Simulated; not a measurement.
The gradient vanishes at this geometry of C2H4OSi (drawn as OC1=C[SiH2]1).

```xyz
8

O      1.3869    -1.4038    -0.1874
C      0.3811    -0.5285    -0.0992
C     -0.9207    -0.5688    -0.3770
Si    -0.4290     1.0488     0.2632
H      2.1947    -0.9816     0.1177
H     -1.6318    -1.2869    -0.7612
H     -0.7206     1.4819     1.6547
H     -0.2605     2.2388    -0.6110
```
Charge 0, spin multiplicity 1.

Q: Minimum or saddle, according to PBE0/def2-TZVP, restricted?

A: Minimum. Vibrational wavenumbers (cm⁻¹): 346, 356, 448, 569, 654, 664, 680, 779, 820, 984, 1023, 1174 (the lowest ones).
